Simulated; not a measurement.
Reaction (redistribution): `CC[SiH](N)[SiH3]` + `F[SiH2][SnH3]` → `N[SiH]([SiH3])[SnH3]` + `CC[SiH2]F`

Computed with an electronic-structure code on PBE0-D4/def2-TZVP structures; ΔE is electronic, products minus reactants. CCSD(T)/CBS is the MP2 limit (def2-TZVPP, def2-QZVPP) plus CCSD(T) − MP2 in def2-TZVPP, frozen cores. This one scheme is used for every species. Functionals use def2-TZVPP. HSE06 is defined as in plane-wave codes. def2 core potentials past Kr. For Sn outer-core shells are correlated without core-valence functions, which leaves a few kJ/mol of doubt a bond. One conformer a species, not always the lowest.

```
             level  ΔE (kcal/mol)  difference from CCSD(T)/CBS
            PBE-D4           -4.0                          0.3
           BLYP-D4           -3.7                          0.6
          HSE06-D4           -4.1                          0.2
           ωB97X-V           -3.5                          0.8
           ωB97M-V           -3.7                          0.6
               PBE           -4.0                          0.3
           r2SCAN0           -4.2                          0.1
CCSD(T)/def2-TZVPP           -4.0                          0.3
      HF/CBS(def2)           -3.6                          0.7
     MP2/CBS(def2)           -4.8                         -0.5
       CCSD(T)/CBS           -4.3                            0
```

Largest T1 diagnostic among the species: 0.013.

Leaving LDA and LC-ωPBE aside and taking each functional with its dispersion term where it has one, the values, not all of them listed here, spread over 0.7 kcal/mol, from PBE-QIDH to ωB97X-V.

CCSD(T)/CBS has its own doubt, a few kJ/mol and more with outer-core shells, so smaller differences from it don't rank the levels.

Wall-clock times of runs on species here (8 to 16 atoms): BLYP-D4/def2-TZVPP single point (4 runs), 1.6 to 4.9 s each on 2 to 4 threads, plus one NVIDIA H100 GPU for one of the runs; PBE0-D4/def2-TZVP vibrational analysis (4 runs), 86 s to 2 min each on 2 to 4 threads, plus one NVIDIA H100 GPU for 2 of the runs. They ran on various AMD EPYC, Arm Neoverse and Intel Xeon processors. The hosts and some GPUs were shared, so the times are rough. The program was a development build.
